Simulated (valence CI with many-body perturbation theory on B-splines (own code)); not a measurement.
Th⁷⁶⁺ in brief

Level of theory: valence CI with perturbative core correlation (CI+MBPT): four valence electrons over a frozen Dirac-Fock core [Ne], a basis of 9 s, 9 p, 8 d, 6 f, 3 g, 1 h functions for each j, with the one-electron correlation potential Σ1, the two-electron term Σ2, the three-electron term Σ3, Breit, model QED; selected CI, second order for the rest, scaled by the run's own slope (own B-spline code, finite nucleus).

No measured spectrum was set against this ion. As an estimate, large intervals hold to a few tenths of a per cent, small ones and those within an open d or f shell to about a per cent.

Levels are named by their leading jj configuration (3d3/2^4 stands for four electrons in 3d with j = 3/2), which in mixed levels can hold well under half, so a name can repeat and another be missing.

Rates and lifetimes use the calculated energies. Strong lines usually hold to 10 to 20 %, long lifetimes can be off by a factor of two.

What is the ground level?

(3s^2 3p1/2^2) J=0, composition 68 % 3s2.3p2 3P + 32 % 3s2.3p2 1S.

What are the static dipole polarisabilities of the lowest levels?

(3s^2 3p1/2^2) J=0 0.000698 bohr³, of which the core gives 1.78e-05.

Where does the other parity begin?

At (3s 3p1/2^2 3p3/2) J=2, 1156.0 eV.

How well does LS coupling describe the low levels?

Among the lowest 20 levels the leading LS term, summed over configurations, holds 58 % on average. For single configurations the figures are 54 % in LS and 92 % in jj coupling. Terms mix most in the J = 2 level at 1683.2 eV, where the leading one holds 26 %.

Name the longest-lived excited levels whose lifetime is computed, and their main decay.

(3s^2 3p1/2 3p3/2) J=2 at 931.8 eV lives 4.89 ns, mostly by E2 to (3s^2 3p1/2^2) J=0.

Time and hardware: the run behind this needed 32 s (wall time) on one thread of AMD EPYC 7R43 (Zen 3). The host was shared with other jobs, which can slow a run.
